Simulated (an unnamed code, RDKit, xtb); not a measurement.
System: C$_{4}$H$_{6}$Si$_{2}$ (charge 0, singlet). SMILES: C#C[SiH2]C#C[SiH3]

Atoms: C1, C2, Si3, C4, C5, Si6, H7, H8, H9, H10, H11, H12. Bonds: C1-C2, C1-H7, C2-Si3, Si3-C4, Si3-H8, Si3-H9, C4-C5, C5-Si6, Si6-H10, Si6-H11, Si6-H12.

Optimised bond lengths (Å) and angles (degrees) at several levels: GFN-FF with xtb; UFF with RDKit; HF/def2-TZVP with the unnamed code; SVWN5/def2-TZVP with the unnamed code; r2SCAN/def2-TZVP with the unnamed code; B3LYP-D3(BJ)/def2-TZVP with the unnamed code; PBE0/def2-TZVP with the unnamed code.

```
coordinate  GFN-FF    UFF  HF/def2-TZVP  SVWN5/def2-TZVP  r2SCAN/def2-TZVP  B3LYP-D3(BJ)/def2-TZVP  PBE0/def2-TZVP
----------  ------  -----  ------------  ---------------  ----------------  ----------------------  --------------
C1-C2        1.210  1.205         1.188            1.211             1.209                   1.205             [?]
C1-H7        1.067  1.058         1.056            1.076             1.065                   1.064             [?]
C2-Si3       1.787  1.815         1.834            1.809             1.819                   1.822           1.822
Si3-C4       1.788  1.815         1.838            1.811             1.822                   1.824             [?]
Si3-H8       1.457  1.470         1.468            1.492             1.481                   1.476           1.481
C4-C5        1.210  1.205         1.195            1.220             1.218                   1.213             [?]
C5-Si6       1.789  1.815         1.843            1.811             1.823                   1.827           1.827
Si6-H10      1.460  1.470         1.472            1.493             1.482                   1.479             [?]
C2-C1-H7     179.7  180.0         179.8            179.8             179.9                   179.9           179.8
C1-C2-Si3    179.0  180.0         179.0            179.3             179.3                   179.5             [?]
C2-Si3-C4    115.6  109.3         109.8            109.8             110.0                   109.7             [?]
C2-Si3-H8    110.1  109.5         109.3            109.4             109.4                   109.4           109.3
C4-Si3-H8    110.1  109.5         109.1            109.2             109.2                   109.2           109.1
```

**Question.** Fill in the missing entries.

**Answer.** 
- C1-C2, PBE0/def2-TZVP: 1.206
- C1-H7, PBE0/def2-TZVP: 1.066
- Si3-C4, PBE0/def2-TZVP: 1.825
- C4-C5, PBE0/def2-TZVP: 1.214
- Si6-H10, PBE0/def2-TZVP: 1.483
- C1-C2-Si3, PBE0/def2-TZVP: 179.1
- C2-Si3-C4, PBE0/def2-TZVP: 109.9
